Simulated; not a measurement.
Reactions of C3H6BI (`BC(=C)CI`).

Gas-phase electronic energies from the program, PBE0-D4/def2-TZVP geometries. CCSD(T)/CBS adds triple-zeta CCSD(T) − MP2 to the extrapolated MP2 energy (def2 sets, frozen cores). This one scheme is used for every species. Elements past krypton have def2 core potentials. For As, I outer-core shells are correlated without core-valence functions, which leaves a few kJ/mol of doubt a bond. Scalar relativity is left out up to krypton. One conformer a species, not always the lowest. Close contacts that the SMILES don't draw, and that count in the energies: H···B 1.36 Å in `B[As](C)[SiH3]`.

```csv
reaction,MP2/CBS(def2) (kJ/mol),CCSD/CBS(def2) (kJ/mol)
`BC(=C)CI` + `O[SiH]([SiH3])Cl` → `BO[SiH]([SiH3])Cl` + `C=CCI`,-107,-112
`BC(=C)CI` + `CNCF` → `BN(C)CF` + `C=CCI`,-120,-121
`BC(=C)CI` + H₂O → `BC(=C)O` + `CI`,46,34
`BC(=C)CI` + `NC[SiH3]` → `B[SiH2]CN` + `C=CCI`,57,47
`BC(=C)CI` + `C[AsH][SiH3]` → `B[As](C)[SiH3]` + `C=CCI`,-31,-11
`BC(=C)CI` + `[SiH3]S` → `BS[SiH3]` + `C=CCI`,-71,-69
`BC(=C)CI` + `BS` → `BSB` + `C=CCI`,-46,-45
`BC(=C)CI` + `[SiH3][SiH3]` → `BC(=C)[SiH2][SiH3]` + `CI`,-23,-24
`BC(=C)CI` + H₂ → `CI` + `BC=C`,-35,-52
`BC(=C)CI` + HCl → `ClCI` + `BC=C`,58,53
```

Task: Give the CCSD(T)/CBS values in the same order. (Estimate.)

Result: the program gave: -110, -122, 35, 49, -21, -70, -45, -24, -45, 54 kJ/mol.

Largest T1 diagnostic: 0.015, for `BS`.

Wall-clock times of runs on species here (2 to 14 atoms): PBE0-D4/def2-TZVP relaxation (23 runs), 0.15 s to 1.7 min each on 2 to 4 threads, plus one NVIDIA H100 GPU for one of the runs; PBE0-D4/def2-TZVP vibrational analysis (17 runs), 0.15 s to 6.5 min each on 2 to 4 threads. They ran on various AMD EPYC, Arm Neoverse and Intel Xeon processors (where recorded). Some hosts and some GPUs were shared with other jobs. The program was a development build.
